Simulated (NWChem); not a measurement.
```json
[
 {"": "A", "SMILES": "ClBCl", "formula": "BHCl2", "geometry optimised at": "PBE0/def2-SVP"},
 {"": "B", "SMILES": "BrB(Cl)Cl", "formula": "BBrCl2", "geometry optimised at": "PBE0/def2-SVP"},
 {"": "C", "SMILES": "[CH3][Be][SiH3]", "formula": "CH6BeSi", "geometry optimised at": "B3LYP/6-31G* (spherical d)"},
 {"": "D", "SMILES": "[CH3][Mg][SiH3]", "formula": "CH6MgSi", "geometry optimised at": "B3LYP/6-31G* (spherical d)"}
]
```

Rank by vertical ionisation energy (ΔSCF), lowest first, as NWChem gives it at PBE/def2-SVP.

D (8.25 eV), C (9.64 eV), B (10.34 eV), A (11.16 eV)
